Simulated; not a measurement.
Ionisation ladder of dysprosium, from Dy22+ to Dy43+. Each ion is in the ground configuration listed by NIST, and IE = E(next ion) - E(this ion). Method: scalar-relativistic Kohn-Sham, PBE, spin-unpolarised, spherical densities, point nucleus; computed with a radial shooting solver on a logarithmic mesh with Libxc functionals.

| species | configuration | E (hartree) | IE, Delta-SCF (eV) | IE, NIST (eV) | kind | error (eV) |
|---|---|---|---|---|---|---|
| Dy22+ | [Kr] 4d8 | -11961.2337 | 749.77 | 743 | theory | +6.8 |
| Dy23+ | [Kr] 4d7 | -11933.6800 | 791.56 | 786 | theory | +5.6 |
| Dy24+ | [Kr] 4d6 | -11904.5907 | 833.97 | 827 | theory | +7.0 |
| Dy25+ | [Kr] 4d5 | -11873.9429 | 876.99 | 872 | theory | +5.0 |
| Dy26+ | [Kr] 4d4 | -11841.7140 | 920.62 | 924 | theory | -3.4 |
| Dy27+ | [Kr] 4d3 | -11807.8820 | 964.83 | 969 | theory | -4.2 |
| Dy28+ | [Kr] 4d2 | -11772.4253 | 1009.6 | 1014 | theory | -4.4 |
| Dy29+ | [Kr] 4d1 | -11735.3227 | 1055.0 | 1059 | theory | -4.0 |
| Dy30+ | [Kr] | -11696.5538 | 1249.3 | 1232 | theory | +17.3 |
| Dy31+ | [Ar] 3d10 4s2 4p5 | -11650.6412 | 1295.8 | 1275 | theory | +20.8 |
| Dy32+ | [Ar] 3d10 4s2 4p4 | -11603.0229 | 1342.5 | 1325 | theory | +17.5 |
| Dy33+ | [Ar] 3d10 4s2 4p3 | -11553.6877 | 1389.5 | 1371 | theory | +18.5 |
| Dy34+ | [Ar] 3d10 4s2 4p2 | -11502.6262 | 1436.6 | 1468 | theory | -31.4 |
| Dy35+ | [Ar] 3d10 4s2 4p1 | -11449.8308 | 1484.0 | 1520 | theory | -36.0 |
| Dy36+ | [Ar] 3d10 4s2 | -11395.2954 | 1649.1 | 1638 | theory | +11.1 |
| Dy37+ | [Ar] 3d10 4s1 | -11334.6933 | 1698.3 | 1691.7 | semi-emp. | +6.6 |
| Dy38+ | [Ar] 3d10 | -11272.2831 | 2899.4 | 2882 | theory | +17.4 |
| Dy39+ | [Ar] 3d9 | -11165.7329 | 3009.8 | 2987 | theory | +22.8 |
| Dy40+ | [Ar] 3d8 | -11055.1243 | 3121.7 | 3098 | theory | +23.7 |
| Dy41+ | [Ar] 3d7 | -10940.4021 | 3235.2 | 3217 | theory | +18.2 |
| Dy42+ | [Ar] 3d6 | -10821.5121 | 3350.0 | 3331 | theory | +19.0 |
| Dy43+ | [Ar] 3d5 | -10698.4005 | 3466.3 | 3445 | theory | +21.3 |

Reference values: NIST Atomic Spectra Database (exp. = measured, semi-emp. = semi-empirical, theory = theoretical value adopted there). The ionisation energy per charge of the ion left behind rises most, in proportion, at Dy38+ ([Ar] 3d10), from 44.691 to 74.343 eV. Spin polarisation and multiplet splitting are left out, so open shells lie too high by an amount that depends on their filling. Spin-orbit splitting is averaged out at the scalar-relativistic level.

Beside tabulated values, note that spin-unpolarised runs miss the spin-polarisation part of the exchange energy of open shells.

Cost: 23 timed runs behind this needed 0.08 to 0.12 s of wall time each (median 0.1 s), on one thread (processor not recorded).
